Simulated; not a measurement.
Total energies of GaMe2I (C2H6GaI) from the program at PBE0-D4/def2-TZVP, gas phase (1 Eh = 27.2114 eV = 2625.5 kJ/mol). The reference geometry is relaxed at r2SCAN-D4/def2-SVP.

```
atom   x (Å)   y (Å)   z (Å)
 Ga1   0.025   0.300  -0.439
  C2   1.620   0.326   0.695
  H3   2.076  -0.678   0.716
  H4   1.346   0.584   1.731
  H5   2.365   1.046   0.329
  C6  -1.647  -0.682  -0.179
  H7  -2.174  -0.284   0.705
  H8  -1.441  -1.748   0.013
  H9  -2.308  -0.594  -1.052
 I10   0.139   1.731  -2.518
```

```tsv
state	geometry	energy (Eh)
charge 0 singlet	reference	-2302.14967
charge 1 doublet	reference	-2301.81560
charge 1 doublet	relaxed at r2SCAN-D4/def2-SVP	-2301.81688
free Ga atom (doublet)	–	-1924.55212
free C atom (triplet)	–	-37.80537
free H atom (doublet)	–	-0.50104
free I atom (doublet)	–	-297.69312
```

In the def2 sets I takes a core potential; there is no spin–orbit coupling.

Task: Work out the vertical ionisation energy to the doublet.

Result: E(charge 1 doublet) − E(charge 0 singlet) = -2301.81560 − (-2302.14967) = 0.33407 Eh = 9.09 eV. For comparison, −ε of the highest occupied level is 7.12 eV at this level, 1.97 eV less.

Task: How much does the charge 1 doublet relax, and what is the adiabatic ionisation energy?

Result: Relaxation: -2301.81560 − (-2301.81688) = 0.00128 Eh = 0.03 eV. Adiabatic ionisation energy: 0.33279 Eh = 9.06 eV, without zero-point energy. 

Task: What is the binding energy per atom against free atoms?

Result: Atoms: 1 × (-1924.55212) + 2 × (-37.80537) + 6 × (-0.50104) + 1 × (-297.69312) = -2300.86222 Eh. Binding: -2300.86222 − (-2302.14967) = 1.28745 Eh = 35.03 eV, or 3.50 eV for each of 10 atoms (no zero-point energy, no counterpoise term).

Cost: 3 timed runs behind this (PBE0-D4/def2-TZVP single point; inputs of 10 atoms) took 3.5 to 7.5 s of wall time each, on 4 threads of Arm Neoverse V1. Launch command: `dft run in.yaml --threads 4 --pin off --events-out ev --progress --plain --max-ram 3916MiB`. The hosts were shared with other jobs. The program was a development build.
